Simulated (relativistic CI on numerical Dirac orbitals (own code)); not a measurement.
Energy levels of Cf²⁶⁺

Calculated at this level of theory: Dirac-Coulomb-Breit CI, KLI orbitals optimised for each configuration, model QED, unscaled Slater integrals (own radial code, finite nucleus).

Configurations in the expansion (outside the closed core [Kr] 4d10 4f14): 5s²5p⁶5d⁴, 5s²5p⁶5d³5f, 5s²5p⁵5d⁵, 5s²5p⁶5d³6s, 5s²5p⁶5d³5g, 5s5p⁶5d⁵, 5s²5p⁵5d⁴5f, 5s²5p⁶5d³6p, 5s²5p⁶5d²5f6s, 5s²5p⁵5d⁴5g, 5s5p⁶5d⁴5f, 5s²5p⁶5d²6s6p, 5s²5p⁶5d³6d, 5s²5p⁵5d⁴6s, 5s²5p⁶5d³7s, 5s²5p⁶5d³6f, 5s²5p⁶5d³7p, 5s²5p⁶5d²6s², 5s²5p⁶5d5f6s², 5s²5p⁶5d5g6s², 5s²5p⁵5d²5f6s², 5p⁶5d⁶, 5p⁵5d⁷, 5p⁵5d⁶5f. Double excitations out of closed p, d and f shells are left out; levels of such configurations are missing from the list, as are those of other unlisted configurations, and high levels can miss mixing partners. These lack a partner that the ground configuration has and come out too high: 5s²5p⁵5d⁴5g, 5s²5p⁵5d⁴6s.

The lowest level is 5s²5p⁶5d⁴ ³P0, with 59 % of that term; Hund's rules for 5s²5p⁶5d⁴ give ⁵D with J = 0, of which the calculation keeps J, while another term leads.

```csv
No.,Configuration,Term,J,E (eV),%,Next component (%),jj configuration (%)
1,5s²5p⁶5d⁴,³P,0,0.000,59,28 ⁵D,5d3/2^4 (97)
2,5s²5p⁶5d⁴,⁵D,1,13.560,59,40 ³P,5d3/2^3 5d5/2 (98)
3,5s²5p⁶5d⁴,³F,4,16.920,28,24 ³H,5d3/2^3 5d5/2 (98)
4,5s²5p⁶5d⁴,⁵D,2,17.430,37,17 ³D,5d3/2^3 5d5/2 (92)
5,5s²5p⁶5d⁴,³F,3,18.291,29,20 ³G,5d3/2^3 5d5/2 (94)
6,5s²5p⁶5d⁴,⁵D,0,29.760,65,22 ¹S,5d3/2^2 5d5/2^2 (97)
7,5s²5p⁶5d⁴,⁵D,2,29.909,49,16 ³F,5d3/2^2 5d5/2^2 (93)
8,5s²5p⁶5d⁴,³H,4,30.470,40,36 ⁵D,5d3/2^2 5d5/2^2 (97)
9,5s²5p⁶5d⁴,⁵D,3,30.813,48,33 ³G,5d3/2^2 5d5/2^2 (93)
10,5s²5p⁶5d⁴,³H,5,31.991,67,32 ³G,5d3/2^2 5d5/2^2 (99)
11,5s²5p⁶5d⁴,¹I,6,32.893,52,47 ³H,5d3/2^2 5d5/2^2 (98)
12,5s²5p⁶5d⁴,³P,1,33.221,41,41 ³D,5d3/2^2 5d5/2^2 (95)
13,5s²5p⁶5d⁴,³F,3,34.146,44,24 ³D,5d3/2^2 5d5/2^2 (97)
14,5s²5p⁶5d⁴,³G,4,34.369,54,39 ¹G,5d3/2^2 5d5/2^2 (97)
15,5s²5p⁶5d⁴,³F,2,34.780,33,30 ³D,5d3/2^2 5d5/2^2 (97)
16,5s²5p⁶5d⁴,³F,2,38.515,49,30 ³P,5d3/2^2 5d5/2^2 (96)
17,5s²5p⁶5d⁴,³F,4,39.310,65,26 ¹G,5d3/2^2 5d5/2^2 (95)
18,5s²5p⁶5d⁴,¹D,2,42.698,41,30 ³P,5d3/2^2 5d5/2^2 (93)
19,5s²5p⁶5d⁴,⁵D,4,46.904,36,23 ³H,5d3/2 5d5/2^3 (94)
20,5s²5p⁶5d⁴,³P,0,46.934,59,40 ¹S,5d3/2^2 5d5/2^2 (78)
21,5s²5p⁶5d⁴,³F,3,47.213,42,29 ⁵D,5d3/2 5d5/2^3 (96)
22,5s²5p⁶5d⁴,³D,1,48.676,51,28 ³P,5d3/2 5d5/2^3 (97)
23,5s²5p⁶5d⁴,³G,5,48.790,67,32 ³H,5d3/2 5d5/2^3 (99)
24,5s²5p⁶5d⁴,³H,6,49.011,52,47 ¹I,5d3/2 5d5/2^3 (98)
25,5s²5p⁶5d⁴,³F,2,51.172,46,37 ³P,5d3/2 5d5/2^3 (94)
26,5s²5p⁶5d⁴,³D,3,51.620,35,34 ¹F,5d3/2 5d5/2^3 (97)
27,5s²5p⁶5d⁴,¹S,0,53.807,76,18 ³P,5d3/2 5d5/2^3 (75)
28,5s²5p⁶5d⁴,³F,3,55.527,65,30 ¹F,5d3/2 5d5/2^3 (99)
29,5s²5p⁶5d⁴,³P,1,55.528,89,7 ³D,5d3/2 5d5/2^3 (98)
30,5s²5p⁶5d⁴,¹G,4,55.991,66,23 ³F,5d3/2 5d5/2^3 (97)
31,5s²5p⁶5d⁴,¹D,2,56.845,60,28 ³P,5d3/2 5d5/2^3 (88)
32,5s²5p⁶5d⁴,³F,4,66.046,47,21 ¹G,5d5/2^4 (97)
33,5s²5p⁶5d⁴,¹D,2,68.797,35,24 ³D,5d5/2^4 (93)
34,5s²5p⁶5d⁴,³P,0,76.191,50,48 ¹S,5d5/2^4 (91)
35,5p⁵5d⁵(4P),⁵D°,4,133.978,33,23 ³F°,5p3/2^3 5d5/2 (88)
36,5p⁵5d⁵(2D),³P°,2,136.245,24,17 ³D°,5p3/2^3 5d5/2 (93)
37,5p⁵5d⁵(2D),³D°,3,139.301,28,23 ⁵P°,5p3/2^3 5d5/2 (89)
38,5p⁵5d⁵(2F),³D°,1,143.325,32,15 ⁵F°,5p3/2^3 5d5/2 (70)
39,5p⁵5d⁵(6S),⁷P°,4,146.609,41,15 ³G°,5p3/2^3 5d3/2^3 5d5/2^2 (81)
40,5s²5p⁵5d⁵,⁵P°,3,149.035,22,18 ³F°,5p3/2^3 5d3/2^3 5d5/2^2 (91)
41,5p⁵5d⁵(4D),⁵F°,5,149.463,35,30 ⁵G°,5p3/2^3 5d3/2^3 5d5/2^2 (95)
42,5p⁵5d⁵(4D),⁵P°,2,149.827,20,20 ³F°,5p3/2^3 5d3/2^3 5d5/2^2 (93)
43,5p⁵5d⁵(4G),⁵G°,6,149.985,38,33 ³H°,5p3/2^3 5d3/2^3 5d5/2^2 (94)
44,5p⁵5d⁵(4D),⁵P°,1,150.339,41,27 ³P°,5p3/2^3 5d3/2^3 5d5/2^2 (93)
45,5p⁵5d⁵(4P),⁵D°,3,150.690,29,21 ⁵F°,5p3/2^3 5d3/2^3 5d5/2^2 (91)
```

Energies count from the lowest computed level; ° marks odd parity. Percentages are summed over parent terms; the parents shown are those of the largest component, closed shells are left out there. Filled j subshells are mostly left out of the jj labels.

The mean weight of the leading LS term, summed over parents, in these 45 levels is 46 %, and that of the leading jj configuration (from the same eigenvectors) 93 %, so jj coupling describes them better and the LS labels are nominal.

At this charge energies of transitions that change n are usually good to better than 1 %, and those within a shell (Δn = 0) to a few per cent. Terms inside the open d or f shell come out 10 to 20 % too wide with unscaled integrals.

LS names give the leading component of a level, which can be under half, so a name can repeat, a term be missing and a line seem to break the LS rules.

Cost: the calculation behind this took 16 s of wall time on one thread of Arm Neoverse V1. The host was shared with other jobs, which can slow a run.
